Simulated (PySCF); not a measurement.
The complex [Ti(NCH)3]2+ (charge +2) contains Ti(II), shell d2. The structure is a model geometry with rigid ligands and bond lengths from ionic radii, not a minimum; coordination trigonal planar, point group D3h, metal–donor distances 2.10 Å.

```
10

Ti    0.0000    0.0000    0.0000
N     2.1000    0.0000    0.0000
C     3.2500    0.0000    0.0000
H     4.3300    0.0000    0.0000
N    -1.0500    1.8187    0.0000
C    -1.6250    2.8146    0.0000
H    -2.1650    3.7499    0.0000
N    -1.0500   -1.8187    0.0000
C    -1.6250   -2.8146    0.0000
H    -2.1650   -3.7499    0.0000
```

Method (PySCF 2.14, density fitting): CASSCF(2,5) with orbitals averaged over all microstates of the shell, strongly contracted NEVPT2 on the averaged canonical orbitals; basis x2c-TZVPall on the metal, x2c-SVPall elsewhere; spin-free X2C; gas phase; spin-orbit coupling by state interaction with the mean-field operator over all roots.

(1) What is the ground state?

(2) List the excited states of the same spin.

(3) Which is the lowest state of another spin?

(4) What ligand-field parameters describe the result?

(5) What are the magnetic parameters?

The geometry is a model, and the complex may not exist in this form.

The job took 8.2 s on one thread of Arm Neoverse V1 (shared host), with 147 basis functions, launched as `OMP_NUM_THREADS=1 python lf_run.py task.json out`.

Results:

(1) 3A2' (S = 1, orbital degeneracy 1), orbital occupations from the lowest 1.0 1.0 0.0 0.0 0.0, by NEVPT2.

(2) By NEVPT2: 3E'' at 1740 cm⁻¹; 3A1'' at 5511 cm⁻¹; 3A2'' at 5657 cm⁻¹; 3E' at 5744 cm⁻¹; 3E'' at 11745 cm⁻¹ (851 nm); 3A2' at 19786 cm⁻¹ (505 nm). The strongest, at 5511 cm⁻¹, has f = 5.8e-04.

(3) 1E' at 8519 cm⁻¹ by NEVPT2; CASSCF alone puts it at 10311 cm⁻¹ above the same ground state.

(4) At NEVPT2 level: orbital energies 0, 0, 420, 6330, 6330 cm⁻¹; B = 620 cm⁻¹; C = 2524 cm⁻¹; B over its free-ion value at the same level 0.836; rms of the fit 294 cm⁻¹; ζ = 107 cm⁻¹ (free ion 123).

(5) The ground multiplet follows a spin Hamiltonian with S = 1, g = 1.675, 1.675, 1.996, D = 9.88 cm⁻¹, E/|D| = 0.00 (spin-orbit part alone); the lowest levels hold 99 % of the spin-free ground state. μeff is 2.93 μB at 300 K and 2.33 μB at 10 K; the spin-only value is 2.83 μB.
